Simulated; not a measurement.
Trial structure: F3H3Si3, drawn as F[Si@H]1[SiH2][Si]1(F)F.

```xyz
9

Si    -1.0163    -0.8268    -0.1589
F      1.9622    -0.3592    -1.5874
F      2.0062    -1.0601     1.2327
Si    -0.2549     1.2199     0.3368
Si     1.1800    -0.4304    -0.0954
F     -0.4126     2.3075    -0.9420
H     -1.5232    -1.5747     1.0011
H     -1.5650    -0.9478    -1.5177
H     -0.3763     1.6716     1.7308
```
Charge 0, spin multiplicity 1.

Q: Where does a relaxation with PBE/def2-TZVP, restricted as run take it?

A: After 18 energy evaluations the energy has fallen by 18.7 kcal/mol and the intended bonds are there. The end point (C1): minimum.

Final geometry:
```xyz
9

Si    -1.0836    -0.8422    -0.0662
F      1.9218    -0.8562    -1.4756
F      2.3530    -0.6714     1.0550
Si    -0.2726     1.3272     0.1619
Si     1.2585    -0.3815    -0.0882
F     -0.6932     2.7367    -0.5135
H     -2.1049    -1.5468     0.7757
H     -1.2139    -1.2621    -1.5006
H     -0.1651     1.4964     1.6514
```

Bonds are judged by distance (1.2 times the sum of covalent radii, 1.32 for bridging hydrogen, 1.5 where pieces are held stiffly; atoms across a flat four-ring of two O, N, S or halogen bridges, and doubly bridged s-block atoms, are not joined).
